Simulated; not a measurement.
Results of a calculation; reference values are marked as such.
Species: As3+. Configuration: [Ar] 3d10 4s1.5 4f0.5 (fractional occupations, a model configuration).

Code: a radial shooting solver on a logarithmic mesh with Libxc functionals. Model: non-relativistic Kohn-Sham, SOGGA, spin-polarised, spherical densities, point nucleus; open shells are filled with parallel spins first.

Energy parts (Ry):
| part | energy |
|---|---|
| total | -4462.06921 |
| kinetic | 4459.43376 |
| electron-nucleus | -10595.27803 |
| Hartree | 1833.34606 |
| exchange-correlation | -159.57100 |

Orbitals (lengths in bohr, moments of r in powers of bohr; <r^-3> diverges for s and p1/2; r(max) is where P^2 peaks):
orbital,occ.,eigenvalue (Ry),r(max),<r^-3>,<1/r>
1s up,1,-850.3687,0.03063,-,32.48
1s down,1,-850.3651,0.03063,-,32.48
2s up,1,-109.1170,0.1738,-,7.158
2s down,1,-109.1152,0.1738,-,7.158
2p up,3,-97.91163,0.1378,1040,7.134
2p down,3,-97.90958,0.1378,1040,7.134
3s up,1,-16.32791,0.5313,-,2.328
3s down,1,-16.32295,0.5313,-,2.328
3p up,3,-12.54222,0.5251,143.0,2.210
3p down,3,-12.53632,0.5250,143.2,2.211
3d up,5,-5.88750,0.4752,17.12,1.924
3d down,5,-5.87740,0.4750,17.18,1.928
4s up,1,-3.44820,1.542,-,0.7580
4s down,0.5,-3.36919,1.536,-,0.7605
4p up,0,-2.62096,1.730,14.64,0.6605
4p down,0,-2.54019,1.725,14.70,0.6609
4f up,0.5,-0.80386,4.080,0.02824,0.2546
5s up,0,-1.38688,3.712,-,0.3418

The highest occupied level is 4f up at -10.937 eV. The configuration is held as typed, so some empty levels lie below it. Virial ratio -V/T = 2.00059. The density falls to 0.001 e/bohr^3 at r = 3.54 bohr. Spin moment in Bohr magnetons: 1. Summed over all electrons, <r^2> = 25.98 bohr^2, which gives a Langevin (diamagnetic) susceptibility term of -20.6 x 10^-6 cm^3/mol.

Run time: the calculation behind this needed 0.25 s of wall time on one thread of Arm Neoverse N1. The host was shared, so the time is rough.
